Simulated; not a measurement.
Redistribution: CBrF3 + CBr2ClF → CF4 + CBr3Cl

Species: CBrF3 (bromofluoroform) `FC(F)(F)Br`, singlet; CBr2ClF `FC(Cl)(Br)Br`, singlet; CF4 (tetrafluoromethane) `FC(F)(F)F`, singlet; CBr3Cl (tribromochloromethane) `ClC(Br)(Br)Br`, singlet. The partners trade Br for F; both sit on C, so the bond types are kept.

Shapes, held fixed at every level: PBE0-D4/def2-TZVP. Programs: an electronic-structure code. The zero-point and thermal change to 298 K, harmonic and unscaled (PBE0-D4/def2-TZVP), is +1.1 kJ/mol.

**The experiment to reproduce.** Tabulated heats of formation (Active Thermochemical Tables): CBrF3 -652.2; CBr2ClF -187.4; CF4 -933.4; CBr3Cl +53.0 kJ/mol, which give ΔH(298 K) = -40.8 kJ/mol.

```
             level                    kind  ΔH (kJ/mol)  computed − measured
     HF/def2-TZVPP            Hartree–Fock        -44.0                 -3.2
  SPW92/def2-TZVPP                     LDA        -23.3                +17.6
PBE0-D4/def2-TZVPP           global hybrid        -32.6                 +8.2
wB97X-V/def2-TZVPP  range-separated hybrid        -29.8                +11.0
      MP2/def2-SVP     perturbation theory        -64.5                -23.7
    MP2/def2-TZVPP     perturbation theory        -55.3                -14.5
CCSD(T)/def2-TZVPP   coupled cluster or CI        -44.1                 -3.3
```

Nearest: HF/def2-TZVPP (-3.2); farthest: MP2/def2-SVP (-23.7). 3 of 7 levels lie within 10 kJ/mol. Relativity is left out for Br. Outer-core shells of Br are correlated, in sets that cover them unevenly.

Timing: 24 timed runs behind this (inputs of 5 atoms) took 0.85 s to 1.9 min of wall time each (median 5.6 s), on 2 to 4 threads of AMD EPYC 7R13 or Arm Neoverse V2 (where recorded), plus one NVIDIA H100 GPU for 3 of the runs. Some hosts and some GPUs were shared, so the times are rough. The program was a development build.
